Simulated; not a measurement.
Two isomers of CH3GeNS: A = `S=[C]1[NH][GeH2]1`, B = `N#[C][GeH2][SH]`.

Computed with an electronic-structure code on PBE0-D4/def2-TZVP structures; ΔE is electronic, products minus reactants. CCSD(T)/CBS adds triple-zeta CCSD(T) − MP2 to the extrapolated MP2 energy (def2 sets, frozen cores). Functionals use def2-TZVPP. B3LYP here is the variant with VWN-RPA as its local correlation; programs differ in this. For Ge outer-core shells are correlated without core-valence functions, which leaves a few kJ/mol of doubt a bond. Scalar relativity is left out up to krypton. One conformer a species, not always the lowest.

**Question.** Which is lower in electronic energy at CCSD(T)/CBS, and by how much? (An estimate is asked.)

**Answer.** The program gave: B, by 43.4 kcal/mol.

**Question.** Give E(B) − E(A) in kcal/mol with B3LYP-D4, MP2/def2-TZVPP, PBE-D4, CCSD(T)/def2-SVP, ωB97M-V, CCSD(T)/def2-TZVPP, CCSD/def2-TZVPP. (An estimate is asked.)

**Answer.** Computed: B3LYP-D4 -38.4, MP2/def2-TZVPP -45.0, PBE-D4 -29.8, CCSD(T)/def2-SVP -47.4, ωB97M-V -42.8, CCSD(T)/def2-TZVPP -46.4, CCSD/def2-TZVPP -49.6. None reverses the order clearly.

**Question.** Does the order hold for the free energy at 298.15 K (harmonic terms from PBE0-D4)? (An estimate is asked.)

**Answer.** Computed: Yes: G(B) − G(A) = -46.1 kcal/mol, for one conformer each.

Largest T1 diagnostic: 0.017.

From r2SCAN to r2SCAN0 (25 % exact exchange), in def2-TZVPP and without D4, E(B) − E(A) moves by −3.2 kcal/mol. Leaving LDA and LC-ωPBE aside and taking each functional with its dispersion term where it has one, the values, not all of them listed here, spread over 14.6 kcal/mol, from BHLYP-D4 to PBE-D4. LDA lies +9.1 kcal/mol from PBE without D4.

Wall times of runs on species here (7 atoms): PBE-D4/def2-TZVPP single point (2 runs), 1.6 to 3.2 s each; PBE0-D4/def2-TZVPP single point (2 runs), 1.9 to 4.2 s each; CCSD(T)/def2-SVP single point (2 runs), 2.6 to 5.5 s each; B97M-V/def2-TZVPP single point (2 runs), 4.2 to 12 s each; PBE0-D4/def2-TZVP relaxation (2 runs), 15 to 47 s each; PBE0-D4/def2-TZVP vibrational analysis (2 runs), 61 s to 2.3 min each. They ran on 2 threads of Arm Neoverse V1 or Intel Xeon 6975P-C. The hosts were shared, so the times are rough. The program was a development build.
